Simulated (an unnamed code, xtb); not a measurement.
Final energies of C2H6GaN (drawn as C=[C](N)[GaH2]), multiplicity 1 in kcal/mol relative to the start "every atom displaced at random, sigma 0.10 A", each level at its own relaxed geometry (xtb for GFN2-xTB, else the unnamed code in def2-TZVP; the unnamed code runs restricted). A star marks a level that ends at another structure (bonds, symmetry or shape) than PBE0. A few starts can't show that the lowest structure is among them.

The structure taken as zero, at PBE0/def2-TZVP:

```xyz
10

C     -0.3911     1.3613    -0.3230
C     -0.2472     0.0556    -0.0343
N     -1.3124    -0.7909     0.2034
Ga     1.5836    -0.6448    -0.0368
H      0.4685     1.9726    -0.5642
H     -1.3630     1.8532    -0.3401
H     -1.1305    -1.6290     0.7269
H     -2.2023    -0.3665     0.4196
H      2.7427     0.3222    -0.4516
H      1.8517    -2.1336     0.4001
```
Charge 0, spin multiplicity 1.

| start | ends at PBE0 as | GFN2-xTB | PBE | PBE0 |
|---|---|---|---|---|
| every atom displaced at random, sigma 0.10 A | same bonds (C1) | 0.0 | 0.0 | 0.0 |
| positions of C2 and Ga4 exchanged | [NH2][Ga]1[CH2][CH2]1 (C2v) | 25.8* | 3.8 | 3.1 |

* positions of C2 and Ga4 exchanged, GFN2-xTB: [NH2][Ga]1[CH2][CH2]1 (Cs); against PBE0: C–C 1.67 against 1.58 Å; Ga–N 1.85 against 1.79 Å; C–Ga–N–H torsions 33/35/169/171° against 1/180°.

every atom displaced at random, sigma 0.10 A at PBE0: The multiplicity was held at 1; other spin states were not compared, and one may lie lower.
